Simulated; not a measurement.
Results of a calculation; reference values are marked as such.
All-electron atom: W3+ in [Kr] 4d10 4f14 5s2 5p5.5 5d3 5f0.5 (fractional occupations, a model configuration).

Level of theory: scalar-relativistic Kohn-Sham, r2SCAN, spin-unpolarised, spherical densities, finite nucleus; meta-GGA in the generalised Kohn-Sham scheme; Fermi nuclear charge, rms radius 5.3658 fm (a radial shooting solver on a logarithmic mesh with Libxc functionals).

Energy parts (hartree):
| part | energy |
|---|---|
| total | -16138.7031 |
| kinetic | 17777.5987 |
| electron-nucleus | -39811.2500 |
| Hartree | 6217.0681 |
| exchange-correlation | -322.1199 |

Orbitals (lengths in bohr, moments of r in powers of bohr; r(max) is where P^2 peaks; r(90%) holds 90 % of the orbital's charge):
orbital,occ.,eigenvalue (hartree),r(max),<r^4>,<r>,r(90%)
1s,2,-2557.669,0.01146,5.826e-07,0.01835,0.0334
2s,2,-443.4591,0.06565,0.00008758,0.07755,0.120
2p,6,-387.9174,0.05388,0.00006884,0.06944,0.113
3s,2,-103.4680,0.1851,0.003208,0.2008,0.294
3p,6,-86.94119,0.1832,0.003458,0.2012,0.301
3d,10,-67.89263,0.1495,0.002682,0.1824,0.283
4s,2,-22.55723,0.4207,0.07545,0.4496,0.645
4p,6,-17.11268,0.4411,0.1004,0.4778,0.694
4d,10,-10.17347,0.4524,0.1480,0.5113,0.766
5s,2,-4.20761,0.9616,2.338,1.062,1.52
5p,5.5,-2.84515,1.085,4.301,1.225,1.78
4f,14,-2.49451,0.4299,0.4816,0.6039,0.999
5d,3,-1.26161,1.397,18.02,1.690,2.55
6s,0,-1.08905,2.346,78.54,2.573,3.67
6p,0,-0.80278,2.852,173.8,3.142,4.49
6d,0,-0.49218,4.152,690.6,4.454,6.33
5f,0.5,-0.39942,3.823,695.7,4.328,6.42

The highest occupied level is 5f at -10.869 eV. The configuration is held as typed, so some empty levels lie below it. Summed over all electrons, <r^2> = 44.57 bohr^2, which gives a Langevin (diamagnetic) susceptibility term of -35.3 x 10^-6 cm^3/mol. The density falls to 0.001 e/bohr^3 at r = 3.80 bohr. The electron density at the nucleus is 1.515e+06 e/bohr^3 (large components only).

The run behind this took 0.2 s of wall time on one thread (processor not recorded).
